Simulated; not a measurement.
A set of 12 reactions (ligand exchange), with CCSD(T)/CBS values in kJ/mol:

```csv
reaction,ΔE
`C[Si](C)(C)[O][Ga]([Cl])[Cl]` + `O=C/C=C\O` → `[Cl][Ga-]1([Cl])[O]C=CC=[O+]1` + `C[Si](C)(C)O`,-89.0
`C[O][Mo]([NH2])(=[O])=[O]` + H–F → `[NH2][Mo](=[O])(=[O])[F]` + CH₃OH,-15.9
`C[O][Mo]([NH2])(=[O])=[O]` + CH₃OH → `C[O][Mo](=[O])(=[O])[O]C` + NH₃,-39.8
`F[Si](Br)(Br)Br` + HCl → `Cl[Si](Br)(Br)Br` + H–F,43.6
`CC(C)(C)[SiH3]` + `BN[SiH2]C` → `BN([SiH3])[SiH2]C` + `CC(C)C`,-57.6
`[OH][Ti]12345678([F])([C@H]9[C@@H]1[C@@H]2[C@@H]3[C@H]94)[C@H]1[C@@H]5[C@@H]6[C@@H]7[C@H]18` + HCl → `[OH][Ti]12345678([Cl])([C@H]9[C@@H]1[C@@H]2[C@@H]3[C@H]94)[C@H]1[C@@H]5[C@@H]6[C@@H]7[C@H]18` + H–F,-13.4
`FC[CH2][SnH3]` + `OC(F)(F)F` → `FC(F)(F)[O][SnH3]` + `CCF`,-62.3
`[CH3][Zr]12345678([OH])([C@H]9[C@@H]1[C@@H]2[C@@H]3[C@H]94)[C@H]1[C@@H]5[C@@H]6[C@@H]7[C@H]18` + HCl → `[CH3][Zr]12345678([Cl])([C@H]9[C@@H]1[C@@H]2[C@@H]3[C@H]94)[C@H]1[C@@H]5[C@@H]6[C@@H]7[C@H]18` + H₂O,-65.8
`C#[C][SnH]([F])[Cl]` + NH₃ → `[NH2][SnH]([F])[Cl]` + `C#C`,7.4
`F[Si](Br)(Br)Br` + HCl → `F[Si](Cl)(Br)Br` + HBr,-4.4
`C[Si](C)(C)[O][Ga]([Cl])[Cl]` + `[OH][In]([Cl])[Cl]` → `C[Si](C)(C)[O][In]([Cl])[Cl]` + `[OH][Ga]([Cl])[Cl]`,-2.8
`CC1=CC(C)=[O+][B-](O)(Cl)O1` + HCl → `CC1=CC(C)=[O+][B-](Cl)(Cl)O1` + H₂O,11.5
```

Computed with an electronic-structure code on PBE0-D4/def2-TZVP structures; ΔE is electronic, products minus reactants. CCSD(T)/CBS adds triple-zeta CCSD(T) − MP2 to the extrapolated MP2 energy (def2 sets, frozen cores). This one scheme is used for every species. Functionals use def2-TZVPP. B3LYP here is the variant with VWN-RPA as its local correlation; programs differ in this. Elements past krypton have def2 core potentials. For Br, Ga, In, Mo, Sn, Ti, Zr outer-core shells are correlated without core-valence functions, which leaves a few kJ/mol of doubt a bond. Scalar relativity is left out up to krypton. Each species was taken in one conformer, which may not be the lowest.

Task: Give the mean, mean absolute and largest difference (level minus CCSD(T)/CBS, kJ/mol) for: PBE-D4, PBE0-D4, B3LYP-D4, r2SCANh-D4, PBE-QIDH, revPBE, BLYP, r2SCAN0, BHLYP, CAM-B3LYP, MP2/def2-SVP, CCSD(T)/def2-SVP, HF/def2-TZVPP, CCSD/def2-TZVPP. (Estimate.)

Result: The calculation gave: 
| level | mean | mean absolute | largest |
| --- | --- | --- | --- |
| PBE-D4 | 3.4 | 6.7 | 18.3 |
| PBE0-D4 | 1.4 | 3.5 | 10.8 |
| B3LYP-D4 | 2.0 | 5.8 | 19.4 |
| r2SCANh-D4 | 1.2 | 5.5 | 19.7 |
| PBE-QIDH | -0.4 | 2.5 | -5.3 |
| revPBE | 4.4 | 8.1 | 29.2 |
| BLYP | 5.5 | 12.6 | 39.7 |
| r2SCAN0 | 0.8 | 4.9 | 18.1 |
| BHLYP | 1.5 | 9.6 | 27.7 |
| CAM-B3LYP | 3.8 | 10.5 | 35.1 |
| MP2/def2-SVP | 0.0 | 5.3 | 13.1 |
| CCSD(T)/def2-SVP | 3.0 | 6.6 | 17.3 |
| HF/def2-TZVPP | -0.8 | 12.8 | 30.3 |
| CCSD/def2-TZVPP | 3.0 | 5.3 | 16.7 |

The largest T1 diagnostic in the set is 0.024, for `[NH2][Mo](=[O])(=[O])[F]` (customary mark 0.02).

CCSD(T)/CBS is a level of theory with its own doubt, and the functionals carry their triple-zeta basis error, so these figures describe this set and don't rank the functionals.

Wall-clock times of runs on species here (2 to 27 atoms): PBE-D4/def2-TZVPP single point (36 runs), 0.2 to 15 s each on 2 to 11 threads, plus one NVIDIA H100 GPU for 11 of the runs; PBE0-D4/def2-TZVPP single point (36 runs), 0.15 to 12 s each on 2 to 11 threads, plus one NVIDIA H100 GPU for 11 of the runs; B3LYP-D4/def2-TZVPP single point (36 runs), 0.25 to 15 s each on 2 to 11 threads, plus one NVIDIA H100 GPU for 11 of the runs; CCSD(T)/def2-SVP single point (36 runs), 0.1 to 27 s each on 2 to 11 threads, plus one NVIDIA H100 GPU for 11 of the runs; CCSD(T)/def2-TZVPP single point (36 runs), 0.25 s to 12 min each on 2 to 11 threads, plus one NVIDIA H100 GPU for 14 of the runs; PBE0-D4/def2-TZVP vibrational analysis (27 runs), 0.8 s to 3.8 min each on 2 to 4 threads, plus one NVIDIA H100 GPU for 5 of the runs. They ran on various AMD EPYC, Arm Neoverse and Intel Xeon processors (where recorded). Some hosts and some GPUs were shared, so the times are rough. The program was a development build.
